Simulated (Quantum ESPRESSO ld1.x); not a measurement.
Question: The mean radii <r> (bohr) of the occupied orbitals of an atom or ion are listed with their occupations. All-electron calculation, scalar-relativistic Kohn-Sham, LDA (Slater exchange, VWN5 correlation), spin-polarised, spherical densities, point nucleus. Program: ld1.x of Quantum ESPRESSO 7.5.

orbital  occ.      <r>
1s up       1  0.01197
1s down     1  0.01197
2s up       1  0.05023
2s down     1  0.05023
2p up       3  0.04812
2p down     3  0.04812
3s up       1   0.1300
3s down     1   0.1300
3p up       3   0.1364
3p down     3   0.1364
3d up       5   0.1247
3d down     5   0.1247
4s up       1   0.2792
4s down     1   0.2792
4p up       3   0.3050
4p down     3   0.3050
4d up       5   0.3151
4d down     5   0.3151
4f up       7   0.3048
4f down     7   0.3047
5s up       1   0.5657
5s down     1   0.5654
5p up       3   0.6432
5p down     3   0.6428
5d up       5   0.7434
5d down     5   0.7431
6s up       1    1.248
6s down     1    1.252
6p up       3    1.607
6p down     3    1.617
5f up       7    1.119
5f down     5    1.134
7s up       1    3.778
7s down     1    3.813

Name the element and its charge. Open shells, if any, are filled with parallel spins first.

Answer: Z = 100, fermium, charge 0: Fm in [Rn] 5f12 7s2. The 1s radius gives Z: for a bare nucleus <r> = (2 gamma + 1)/(2Z) with gamma = sqrt(1 - (Z/c)^2), 0.01184 bohr for Z = 100, and screening makes it slightly larger (0.01197 here). The occupations add up to 100, and the charge is Z minus that.

Run time: the run behind this took 0.99 s on one thread of Intel Xeon at 2.6 GHz. The host was shared with other jobs, which can slow a run.
